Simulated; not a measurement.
A set of 12 reactions (redistribution), with CCSD(T)/CBS values in kJ/mol:

```json
{"reaction": "`OC[SiH2]S` + `BC=C` → `C=C[SiH2]S` + `BCO`", "ΔE": "6.0"}
{"reaction": "`[OH][Ga]([Br])[O][SiH3]` + `[OH][Mg][N]([SiH3])[SiH3]` → `[OH][Ga]([OH])[Br]` + `[SiH3][O][Mg][N]([SiH3])[SiH3]`", "ΔE": "-25.9"}
{"reaction": "`[OH][Al]([OH])[OH]` + `C=C[Si](N)(O)F` → `C=[CH][Al]([OH])[OH]` + `N[Si](O)(O)F`", "ΔE": "15.7"}
{"reaction": "`[F][Hf]([SeH])([SeH])[SeH]` + `FB(F)Cl` → `FB(Cl)[SeH]` + `[F][Hf]([F])([SeH])[SeH]`", "ΔE": "3.8"}
{"reaction": "`[CH3][Ga]([NH2])[OH]` + `FC[BH][AlH2]` → `[CH3][Ga]([NH2])[CH2]F` + `O[BH][AlH2]`", "ΔE": "-19.0"}
{"reaction": "`O=C[SiH](O)Cl` + `S[SiH2][SnH3]` → `O=C[SiH](O)S` + `Cl[SiH2][SnH3]`", "ΔE": "4.4"}
{"reaction": "`[OH][Hf]([Cl])([Cl])[Cl]` + `[CH3][Zr]([NH2])([F])[F]` → `[F][Hf]([Cl])([Cl])[Cl]` + `[CH3][Zr]([NH2])([OH])[F]`", "ΔE": "13.2"}
{"reaction": "`[GeH3][GeH2][SiH2][GeH2][GeH3]` + `[SiH3]I` → `[GeH3][I]` + `[SiH3][GeH2][SiH2][GeH2][GeH3]`", "ΔE": "17.9"}
{"reaction": "`O=C[SiH](O)Cl` + `[CH3][AlH][SiH2][SnH3]` → `O=C[SiH](O)[SnH3]` + `[CH3][AlH][SiH2]Cl`", "ΔE": "47.3"}
{"reaction": "`C[SiH](O)BO` + `[SiH3]S` → `C[SiH](O)S` + `OB[SiH3]`", "ΔE": "-29.4"}
{"reaction": "`[BH2][Zn][CH2]C` + `OC([SiH3])Cl` → `BC(O)[SiH3]` + `C[CH2][Zn][Cl]`", "ΔE": "-241.0"}
{"reaction": "`C[N](C)[Sn]([F])([F])[F]` + `[OH][Sn][SH]` → `[F][Sn]([F])([F])[SH]` + `C[N](C)[Sn][OH]`", "ΔE": "-0.3"}
```

Gas-phase electronic energies from the program, PBE0-D4/def2-TZVP geometries. CCSD(T)/CBS is the MP2 limit (def2-TZVPP, def2-QZVPP) plus CCSD(T) − MP2 in def2-TZVPP, frozen cores. Functionals use def2-TZVPP. Elements past krypton have def2 core potentials. For Br, Ga, Ge, Hf, I, Mg, Se, Sn, Zr outer-core shells are correlated without core-valence functions, which leaves a few kJ/mol of doubt a bond. Scalar relativity is left out up to krypton. Each species was taken in one conformer, which may not be the lowest. Close contacts that the SMILES don't draw, and that count in the energies: O···B 1.68 Å in `BCO`; Al···F 2.14 Å in `FC[BH][AlH2]`.

Task: Give the mean, mean absolute and largest difference (level minus CCSD(T)/CBS, kJ/mol) for: PBE-D4, ωB97X-V, ωB97M-V, PBE, r2SCAN, PBE0, HF/def2-TZVPP, MP2/def2-TZVPP, CCSD/def2-TZVPP, HF/def2-QZVPP, MP2/def2-QZVPP, SCS-MP2/def2-QZVPP, MP2/CBS(def2), CCSD/CBS(def2). (Best estimate.)

Result: the program gave:
| level | mean | mean absolute | largest |
| --- | --- | --- | --- |
| PBE-D4 | -3.5 | 4.8 | -13.1 |
| ωB97X-V | -0.7 | 2.8 | -12.3 |
| ωB97M-V | -0.6 | 1.9 | -5.4 |
| PBE | -3.9 | 4.8 | -15.0 |
| r2SCAN | -2.1 | 3.7 | -8.6 |
| PBE0 | -2.3 | 2.7 | -6.6 |
| HF/def2-TZVPP | 2.5 | 7.6 | 30.5 |
| MP2/def2-TZVPP | 0.8 | 2.6 | 6.6 |
| CCSD/def2-TZVPP | 0.8 | 1.8 | 3.7 |
| HF/def2-QZVPP | 2.2 | 7.7 | 31.2 |
| MP2/def2-QZVPP | 0.5 | 2.5 | -4.7 |
| SCS-MP2/def2-QZVPP | 0.7 | 0.9 | 1.8 |
| MP2/CBS(def2) | 0.4 | 2.3 | -6.1 |
| CCSD/CBS(def2) | 0.3 | 1.2 | 4.8 |

The largest T1 diagnostic in the set is 0.017, for `C[N](C)[Sn][OH]` (customary mark 0.02).

CCSD(T)/CBS is a level of theory with its own doubt, and the functionals carry their triple-zeta basis error, so these figures describe this set and don't rank the functionals.

Wall times of runs on species here (4 to 17 atoms): PBE-D4/def2-TZVPP single point (47 runs), 0.7 to 13 s each on 2 to 6 threads, plus one NVIDIA H100 GPU for 5 of the runs; wB97X-V/def2-TZVPP single point (47 runs), 1.9 to 22 s each on 2 to 6 threads, plus one NVIDIA H100 GPU for 5 of the runs; wB97M-V/def2-TZVPP single point (47 runs), 2.5 to 30 s each on 2 to 6 threads, plus one NVIDIA H100 GPU for 5 of the runs; CCSD(T)/def2-QZVPP single point, 12 s on one NVIDIA H100 GPU, with 2 threads; PBE0-D4/def2-TZVP relaxation (47 runs), 6 s to 7.7 min each on 2 to 6 threads, plus one NVIDIA H100 GPU for 7 of the runs; PBE0-D4/def2-TZVP vibrational analysis (38 runs), 13 s to 5.8 min each on 2 to 4 threads, plus one NVIDIA H100 GPU for 4 of the runs. They ran on various AMD EPYC, Arm Neoverse and Intel Xeon processors (where recorded). Some hosts and some GPUs were shared, and the program was a development build.
